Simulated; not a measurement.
Problem. Name a neutral molecule of C, O, S, Si and H with HOMO energy (PBE/def2-TZVPP) between -6.15 and -5.85 eV and HOMO energy (ωB97M-V/def2-TZVPP) between -9.80 and -9.50 eV (PBE0-D4/def2-TZVP geometry).

Solution. `O[Si]1(S)CO1` (-6.09 eV, -9.62 eV); `O=C([SiH3])S` (-6.01 eV, -9.57 eV); `OC([SiH3])S` (-6.03 eV, -9.52 eV); `[SiH3]SC1CO1` (-6.13 eV, -9.55 eV); `C[SiH](S)CO` (-5.92 eV, -9.64 eV); `O=C[SiH](O)S` (-5.90 eV, -9.59 eV). Other molecules can fit too; these were computed, each in one conformer that needn't be the lowest.

Wall times of runs on species here: PBE0-D4/def2-TZVP vibrational analysis (2 runs), 2 to 3.2 min each. They ran on 2 threads of Arm Neoverse V1. Shared hosts; development build.
